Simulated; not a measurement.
The same isomerisation along the group F, Br, I.

Isolated molecules relaxed with PBE0-D4/def2-TZVP; ΔE leaves out vibrations. CCSD(T)/CBS adds triple-zeta CCSD(T) − MP2 to the extrapolated MP2 energy (def2 sets, frozen cores). This one scheme is used for every species. Elements past krypton have def2 core potentials. For Br, I outer-core shells are correlated without core-valence functions, which leaves a few kJ/mol of doubt a bond. Scalar relativity is left out up to krypton. Each species was taken in one conformer, which may not be the lowest.

```tsv
reaction	MP2/CBS(def2) (eV)	CCSD/CBS(def2) (eV)	CCSD(T)/CBS(def2) (eV)
`CC(F)[SiH3]` → `CC[SiH2]F`	-2.53	-2.42	-2.40
`CC([SiH3])Br` → `CC[SiH2]Br`	-1.57	-1.56	-1.53
`CC([SiH3])I` → `CC[SiH2]I`	-1.33	-1.34	-1.30
```

Largest T1 diagnostic: 0.011, for `CC(F)[SiH3]`.

Wall times of runs on species here: PBE0-D4/def2-TZVP vibrational analysis (4 runs), 1.7 to 3.2 min each. They ran on 2 to 4 threads of various AMD EPYC, Arm Neoverse and Intel Xeon processors, plus one NVIDIA H100 GPU for one of the runs. Shared hosts and GPUs; development build.
